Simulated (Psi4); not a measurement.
Psi4 was given this input:
```
memory 2 GB

molecule mol {
-1 1
  Br    0.000000    0.000000    0.000000
}

set basis 6-31g*
set reference rks

energy('wb97m-v')
print_variables()
```

Task: Give the total energy at the level WB97M-V/6-31G* in Psi4 1.11.

Result: -2573.6807 Eh

Task: Give the number of basis functions at the level WB97M-V/6-31G*.

Result: 35

A gas-phase anion may not be bound at this level; its values then depend on the basis.
